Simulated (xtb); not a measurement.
buckled Sb flake of 2 rings `[SbH]1[SbH][SbH][Sb]2[SbH][SbH][SbH][SbH][Sb]2[SbH]1` (charge 0, multiplicity 1), xtb with GFN2-xTB. Convergence was not reached.

```
xtb start.xyz --ohess tight --gfn 2 --chrg 0 --uhf 0 --iterations 400

# start.xyz
18

Sb    -4.031400    -1.195900     0.802700
Sb    -4.057500     1.165200    -0.803600
Sb    -2.045600     2.337400     0.789900
Sb     0.034300     1.171900    -0.805000
Sb     2.024700     2.333000     0.788000
Sb     4.050000     1.174500    -0.803800
Sb     4.063500    -1.172300     0.798800
Sb     2.042900    -2.334900    -0.806500
Sb    -0.000800    -1.164900     0.817900
Sb    -2.028100    -2.342700    -0.791400
H     -4.939900    -1.680900     2.195800
H     -4.925300     1.678200    -2.183100
H     -2.053700     3.365200     2.177400
H      2.010800     3.357700     2.194000
H      4.928700     1.666500    -2.189600
H      4.932600    -1.663900     2.194400
H      2.029400    -3.344500    -2.191900
H     -2.034700    -3.349700    -2.184000
```

The last lines of the output:

```
 398    -25.3772471 -0.588102E-02  0.137E+01    0.17       1.0  T
 399    -25.3610121  0.162350E-01  0.140E+01    0.15       1.0  T
 400    -25.3537724  0.723963E-02  0.143E+01    0.14       1.0  T

   *** convergence criteria cannot be satisfied within 400 iterations ***

         #    Occupation            Energy/Eh            Energy/eV
      -------------------------------------------------------------
         1        2.0000           -0.8848030             -24.0767
       ...           ...                  ...                  ...
        23        2.0000           -0.3610028              -9.8234
        24        2.0000           -0.3541761              -9.6376
        25        2.0000           -0.3508189              -9.5463
        26        2.0000           -0.3474319              -9.4541
        27        1.9999           -0.3384584              -9.2099
        28        1.9653           -0.3324396              -9.0461
        29        1.8898           -0.3313039              -9.0152 (HOMO)
        30        0.1447           -0.3261804              -8.8758 (LUMO)
        31        0.0002           -0.3198783              -8.7043
        32                         -0.3099110              -8.4331
        33                         -0.3002721              -8.1708
        34                         -0.2936538              -7.9907
       ...                                ...                  ...
        98                          1.8311958              49.8294
      -------------------------------------------------------------
                  HL-Gap            0.0051235 Eh            0.1394 eV
             Fermi-level           -0.3286039 Eh           -8.9418 eV


last geometry written to: xtblast.xyz

########################################################################
[ERROR] Program stopped due to fatal error
-9- Geometry optimization failed
-8- xtb_calculator_singlepoint: Electronic structure method terminated
-7- scf: Self consistent charge iterator did not converge
-6- xtb_geoopt: Trying to recover from failed geometry optimization
-5- xtb_geoopt: Geometry optimization did not converge
-4- optimizer_ancopt: Could not relax/optimize structure
-3- optimizer_relax: SCF not converged, aborting...
-2- xtb_calculator_singlepoint: Electronic structure method terminated
-1- scf: Self consistent charge iterator did not converge
########################################################################
```
